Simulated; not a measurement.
Charge is removed step by step from the 5s1/2 level of the cerium ion Ce+, starting from [Xe] 4f1 5d2. All-electron calculation, Dirac Kohn-Sham, PBE, spin-unpolarised, spherical densities, finite nucleus; open shells are shared between the two j in proportion to 2j + 1; Fermi nuclear charge, rms radius 4.8771 fm. Program: a radial shooting solver on a logarithmic mesh with Libxc functionals. At the starting occupation the eigenvalue is -44.391 eV. Estimate the energy to remove one whole electron from this level, the eigenvalue at the end, and how far E(n) bends from a straight line.

Answer. Delta-SCF 49.981 eV; final eigenvalue -55.832 eV; the deviation from the straight line is -1.433 eV at 0.5 electron removed, the largest on the grid computed. Slater's transition state (half an electron removed) gives 49.917 eV. Integrating minus the eigenvalue over the occupation (Janak's theorem) gives 49.981 eV. The mean slope of the eigenvalue, de/dn, is 11.4 eV per electron.

Run times: 9 timed runs behind this took 0.15 to 0.16 s of wall time each (median 0.16 s), on one thread (processor not recorded).
